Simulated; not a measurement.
# Energy profile

The step: C₂H₇Al ([CH3][CH2][AlH2]) + HCl → AlH₂Cl ([AlH2][Cl]) + C₂H₆ (CC); bonds formed: C2–H6; dative contacts that become bonds: Al1–Cl7; bonds broken: Al1–C2, H6–Cl7 (atoms numbered as in the saddle structure below).

```
atom    x (Å)    y (Å)    z (Å)
 Al1  -0.9847   1.0896   0.6782
  C2  -0.0628  -0.0368  -0.7346
  C3   0.4473  -1.4152  -0.3186
  H4  -1.5575   0.2600   1.8996
  H5  -1.5771   2.4709   0.1807
  H6   0.9761   0.9520   0.3045
 Cl7   1.3650   1.7219   1.3809
  H8  -0.9784  -0.1483  -1.3414
  H9   0.6256   0.4431  -1.4438
 H10   0.6529  -2.0576  -1.1794
 H11  -0.2793  -1.9319   0.3132
 H12   1.3731  -1.3474   0.2610
```

Electronic energies by CCSD(T) at an estimated basis limit (MP2 extrapolated from triple and quadruple zeta, plus CCSD(T) − MP2 in triple zeta), on PBE0-D4/def2-TZVP structures; C2H8AlCl, closed shell; no counterpoise correction. Basis: def2-TZVPP and def2-QZVPP; cores frozen in the correlated methods. Extrapolation: Hartree–Fock as exp(−7.88 √X), correlation as X^−2.97.

(1) Give the profile in eV, counted from the separated reactants. (Judge from chemistry; the value comes from the calculation.)

No T1 diagnostic of these runs exceeds 0.010.

## Answers

(1) Computed:
```tsv
point	eV
separated: C2H7Al (linked as [CH3][CH2][AlH2]; Al1, C2, C3, H4, H5, H8, H9, H10, H11, H12; singlet) + HCl (H6, Cl7; singlet)	0.000
start structure	-0.289
saddle	-0.007
end structure	-2.091
separated: AlH2Cl (linked as [AlH2][Cl]; Al1, H4, H5, Cl7; singlet) + C2H6 (linked as [CH3][CH3]; C2, C3, H6, H8, H9, H10, H11, H12; singlet)	-1.933
```

Hydrogen chloride, the by-product of chloride precursors, can attack films and sites by steps of this kind.

For scale, one of the runs: CCSD(T)/def2-TZVPP, 258 basis functions, launched by `dft run in.yaml --threads 4 --pin off --events-out ev --progress --plain --max-ram 9574MiB`. Hardware: 4 CPU threads of an Arm Neoverse V1, shared host. Wall time 2.1 min; peak host memory 5.6 GiB.
